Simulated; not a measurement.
Np XXXIX, configuration [Kr] 4d10 4f9. Method: scalar-relativistic Kohn-Sham, PBE, spin-polarised, spherical densities, finite nucleus; open shells are filled with parallel spins first (spin-orbit coupling, left out, can overturn this in heavy ions); Fermi nuclear charge, rms radius 5.7436 fm; computed with a radial shooting solver on a logarithmic mesh with Libxc functionals.

Normalised radial functions P(r) = r R(r), r in bohr:

r	4s down
0.0005383	0.2085
0.0006843	0.2451
0.0008699	0.2865
0.001106	0.3327
0.001417	0.3848
0.001802	0.4382
0.00229	0.4919
0.002911	0.5418
0.003701	0.5816
0.004705	0.6024
0.006029	0.5909
0.007665	0.5329
0.009744	0.4133
0.01239	0.2203
0.01575	-0.0465
0.02002	-0.3646
0.02565	-0.6857
0.03261	-0.8868
0.04146	-0.8533
0.0527	-0.4886
0.067	0.1827
0.08517	0.9255
0.1083	1.3113
0.1387	0.9146
0.1764	-0.2278
0.2242	-1.5169
0.285	-2.1565
0.3624	-1.8510
0.4606	-1.0468
0.5903	-0.3657
0.7504	-0.0782
0.954	-0.0088

4s down: eigenvalue -2733.9 eV, 3 radial nodes at r = 0.0152, 0.0632, 0.169 bohr, <r> = 0.307 bohr, 90 % of the charge inside 0.437 bohr.

Time and hardware: the run behind this took 0.18 s (wall time) on one thread (processor not recorded).
